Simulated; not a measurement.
Reactions of `O[SiH2]CS`.

Isolated molecules relaxed with PBE0-D4/def2-TZVP; ΔE leaves out vibrations. CCSD(T)/CBS is the MP2 limit (def2-TZVPP, def2-QZVPP) plus CCSD(T) − MP2 in def2-TZVPP, frozen cores. This one scheme is used for every species. Functionals use def2-TZVPP. B3LYP here is the variant with VWN-RPA as its local correlation; programs differ in this. Elements past krypton have def2 core potentials. For Sb outer-core shells are correlated without core-valence functions, which leaves a few kJ/mol of doubt a bond. One conformer a species, not always the lowest.

| reaction | CCSD(T)/CBS(def2) (kJ/mol) |
| --- | --- |
| `O[SiH2]CS` → `C[SiH](O)S` | -129 |
| `O[SiH2]CS` + HCl → `O[SiH2]CCl` + H₂S | ? |
| `O[SiH2]CS` → `OCS[SiH3]` | 123 |
| `O[SiH2]CS` + `CC[SiH2]SC` → `CC[SiH2]CS` + `CS[SiH2]O` | 0 |
| `O[SiH2]CS` + `BN[SiH]([SiH3])S` → `O[SiH2][SiH]([SiH3])S` + `BNCS` | ? |
| `O[SiH2]CS` + `C=C1C=C1OC` → `CO[SiH2]CS` + `C=C1C=C1O` | 16 |
| `O[SiH2]CS` → `CO[SiH2]S` | -14 |
| `O[SiH2]CS` + `C[SiH](Cl)[SbH2]` → `C[SiH](Cl)[SiH2]O` + `S[CH2][SbH2]` | ? |
| `O[SiH2]CS` + `CN[SiH2]C=O` → `O=C[SiH2]CS` + `CN[SiH2]O` | -10 |
| `O[SiH2]CS` + `O[SiH2][SiH3]` → `O[SiH2]O[SiH2][SiH3]` + CH₃SH | -125 |

Question: Fill in the missing values. (An estimate is asked.)

Answer: The calculation gave: `O[SiH2]CS` + HCl → `O[SiH2]CCl` + H₂S: +18.8 kJ/mol; `O[SiH2]CS` + `BN[SiH]([SiH3])S` → `O[SiH2][SiH]([SiH3])S` + `BNCS`: +120.8 kJ/mol; `O[SiH2]CS` + `C[SiH](Cl)[SbH2]` → `C[SiH](Cl)[SiH2]O` + `S[CH2][SbH2]`: +77.6 kJ/mol.

Largest T1 diagnostic: 0.014, for `O=C[SiH2]CS`.

Wall times of runs on species here (2 to 15 atoms): PBE0-D4/def2-TZVPP single point (25 runs), 0.2 to 6 s each on 2 to 4 threads, plus one NVIDIA H100 GPU for 2 of the runs; PBE0-D4/def2-TZVP vibrational analysis (16 runs), 1.5 s to 3.5 min each on 2 to 4 threads, plus one NVIDIA H100 GPU for one of the runs. They ran on various AMD EPYC, Arm Neoverse and Intel Xeon processors (where recorded). Some hosts and some GPUs were shared with other jobs. The program was a development build.
